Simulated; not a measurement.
Exchange energies: the exact (Fock) value of the Kohn-Sham orbitals and density-functional approximations, in hartree. Species: Am [Rn] 5f7 7s2; Cd [Kr] 4d10 5s2; Zn [Ar] 3d10 4s2; K+ [Ar]; He [He]. Calculated with a radial shooting solver on a logarithmic mesh with Libxc functionals: non-relativistic Kohn-Sham, r2SCAN, spin-polarised, spherical densities, point nucleus; meta-GGA in the generalised Kohn-Sham scheme. Every spin shell is full or empty, so the densities are truly spherical. Functionals are evaluated on that one density, not self-consistently.

functional,Am,Cd,Zn,K+,He
exact,-454.834,-148.830,-69.4940,-32.5751,-1.02091
LDA,-438.80,-141.52,-65.571,-30.115,-0.88097
B88,-455.08,-148.90,-69.789,-32.553,-1.0227
PBEsol,-447.19,-145.44,-67.860,-31.474,-0.96508
RPBE,-453.77,-148.53,-69.661,-32.542,-1.0288
PW86,-452.81,-148.62,-69.865,-32.689,-1.0306
OPTX,-464.32,-150.63,-70.206,-32.605,-1.0231
WC,-452.19,-147.56,-69.003,-32.074,-0.98952
G96,-456.96,-149.36,-69.940,-32.594,-1.0258
EV93,-452.31,-148.47,-69.876,-32.858,-1.0735
revTPSS,-450.77,-147.51,-69.202,-32.388,-1.0260
MS2,-451.77,-148.01,-69.462,-32.573,-1.0290
Tao-Mo,-451.06,-147.68,-69.321,-32.492,-1.0290
TASK,-447.03,-145.47,-67.801,-31.626,-1.0270
MVS,-455.04,-148.97,-69.665,-32.521,-1.0275

Timing: 5 timed runs behind this took 0.07 to 0.84 s of wall time each (median 0.17 s), on one thread (processor not recorded).
